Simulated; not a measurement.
The numbers below are computed, except where a source is named.
Exchange energies: the exact (Fock) value of the Kohn-Sham orbitals and density-functional approximations, as 100 (|E| - |E exact|)/|E exact|, negative where the magnitude is too small. Species: No [Rn] 5f14 7s2; I2+ [Kr] 4d10 5s2 5p3. Level of theory: non-relativistic Kohn-Sham, LDA (Slater exchange, Perdew-Wang correlation), spin-polarised, spherical densities, point nucleus (a radial shooting solver on a logarithmic mesh with Libxc functionals). Every spin shell is full or empty, so the densities are truly spherical. Functionals are evaluated on that one density, not self-consistently.

| functional | No | I2+ |
|---|---|---|
| exact (hartree) | -511.608 | -173.296 |
| LDA | -3.35 | -4.75 |
| B88 | +0.10 | +0.02 |
| PBE | -0.28 | -0.43 |
| PBEsol | -1.58 | -2.23 |
| revPBE | -0.21 | -0.30 |
| PW91 | +0.08 | -0.01 |
| OPTX | +2.23 | +1.29 |
| SOGGA | -1.58 | -2.24 |
| B86b | +0.03 | -0.01 |
| G96 | +0.52 | +0.35 |
| EV93 | -0.52 | -0.34 |
| APBE | +0.24 | +0.29 |
| TPSS | -0.44 | -0.31 |
| Tao-Mo | -0.78 | -0.82 |

Time and hardware: of two timed runs behind this, the shorter took 0.23 s of wall time and the longer 0.36 s, on one thread (processor not recorded).
